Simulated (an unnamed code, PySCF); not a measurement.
Energy difference 2 R1 → P1 + P2, each structure at its B3LYP-D3(BJ)/def2-TZVP stationary point, reached from a drawn start (curvature not checked).
P1, I4Zr (SMILES [I][Zr]([I])([I])[I]) (charge 0, multiplicity 1):
```xyz
5

Zr    -0.00022    -0.00019    -0.00011
I      1.56102     1.54191     1.56051
I      1.54858    -1.56016    -1.55557
I     -1.54289     1.56779    -1.55361
I     -1.56648    -1.54935     1.54879
```
R1, I3Zr (SMILES [I][Zr]([I])[I]) (charge 0, multiplicity 2):
```xyz
4

Zr     0.000     0.000    -0.002
I      2.704    -0.010    -0.008
I     -1.343     2.347    -0.001
I     -1.360    -2.337     0.012
```
P2, I2Zr (SMILES [I][Zr][I]) (charge 0, multiplicity 1):
| atom | x (Å) | y (Å) | z (Å) |
|---|---|---|---|
| Zr | 0.0024 | 0.0032 | -0.5877 |
| I | 2.5306 | -0.0056 | 0.3039 |
| I | -2.5329 | 0.0023 | 0.2838 |

```tsv
level	reaction energy (eV)	cost
HF/def2-QZVPP	2.090	-
PBE/def2-TZVPP	0.915	×1
PBE-D3(BJ)/def2-TZVPP	0.865	×1
PBE-D4/def2-TZVPP	0.879	×1
revPBE/def2-TZVPP	1.052	×1
revPBE-D3(BJ)/def2-TZVPP	0.948	×1
r2SCAN-D4/def2-TZVPP	1.347	×2
PBE0/def2-TZVPP	1.124	×1
BHLYP-D4/def2-TZVPP	1.218	×2
CAM-B3LYP-D4/def2-TZVPP	1.045	×2
B2PLYP/def2-TZVPP	0.922	×2
CCSD/def2-TZVPP	0.969	-
CCSD(T)/def2-SVP	0.723	×2
MP2/CBS(def2-TZVPP, def2-QZVPP) + ΔCCSD(T)/def2-TZVPP	0.655	×20
```

P less R. No zero-point or thermal terms; singlets are restricted closed shells; open shells are unrestricted; no spin–orbit coupling. The spin states of the d-block species are the ones drawn and need not be the lowest.

Cores are frozen in the correlated methods. In cc and def2 sets filled d and f shells under p-block atoms count as core. CBS(a, b) extrapolates the correlation energy as X⁻³ and adds the Hartree–Fock energy of set b.

Codes used: unnamed code (Gaussian basis) for Hartree–Fock, density functionals and correlated methods; PySCF for the D3/D4 terms. No computed number here is a measurement. Elements past Kr take the def2 small-core potentials, without spin–orbit coupling.

Costs are rough ratios of core time to PBE/def2-TZVPP (about 40 s over the structures, on one shared machine); a dash marks a level with no comparable run of its own.

The unnamed code is a program for electronic structure.
